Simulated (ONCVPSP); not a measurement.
## Which change was made? (Po, ONCV)

ONCVPSP 4.0.1 input, shortened (lines: element, Z, core and valence counts, functional; n l f; lmax; l rc ep ncon nbas qcut; lloc lpopt rc5 dvloc0; l nproj debl; icmod fcfact rcfact), PBE, scalar-relativistic:

```
  Po 84.00   10    5        4      upf
    1    0    2.00
    2    0    2.00
    2    1    6.00
    3    0    2.00
    3    1    6.00
    3    2   10.00
    4    0    2.00
    4    1    6.00
    4    2   10.00
    4    3   14.00
    5    0    2.00
    5    1    6.00
    5    2   10.00
    6    0    2.00
    6    1    4.00
    2
    0    1.45    0.00    4    7    8.40
    1    1.15    0.00    4    7   11.70
    2    1.15    0.00    3    8   11.60
    2    5    1.15    0.00
    0    2    3.00
    1    2    0.90
    2    0    1.80
    1    0.35    0.00
```

Cutoffs, loose and tight: the cutoffs (Ha) at which the residual kinetic energy of the hardest occupied pseudo-wave falls to 1 and 0.1 mHa per electron. They do not see the model core or the augmentation charge, which bear on the density cutoff. Test errors are all-electron minus pseudo excitation energies from the reference, over the configurations 5s2 5p6 5d10 6s2 6p3; 5s2 5p6 5d10 6s2 6p2; 5s2 5p6 5d10 6s2 6p1; 5s2 5p6 5d10 6s2 6p0; variants that change the core or the reference have their own tests.

The base gives: outcome: generated; cutoff, loose: 53 Ha; cutoff, tight: 61 Ha; bound ghosts: none; GHOST(+) flags above zero: s; largest test error (meV): -29.

(1) After one change the result is: outcome: generated; cutoff, loose: 59 Ha; cutoff, tight: 89 Ha; bound ghosts: none; GHOST(+) flags above zero: none; largest test error (meV): -40. Which change was it?
A. all radii but the core radius scaled by about 0.82 (s 1.18, p 0.94, d 0.94 bohr)
B. all radii but the core radius scaled by about 1.32 (s 1.92, p 1.52, d 1.52 bohr)
C. all radii but the core radius scaled by about 1.17 (s 1.70, p 1.34, d 1.34 bohr)

Results:

(1) A. The others give: all radii but the core radius scaled by about 1.17 (s 1.70, p 1.34, d 1.34 bohr) → outcome: generated; cutoff, loose: 44 Ha; cutoff, tight: 52 Ha; bound ghosts: none; GHOST(+) flags above zero: none; largest test error (meV): -43 | all radii but the core radius scaled by about 1.32 (s 1.92, p 1.52, d 1.52 bohr) → outcome: generated; cutoff, loose: 41 Ha; cutoff, tight: 49 Ha; bound ghosts: none; GHOST(+) flags above zero: none; largest test error (meV): -94.

Run times: 4 timed runs behind this took 4.8 to 5.1 s of wall time each, on one thread (processor not recorded).
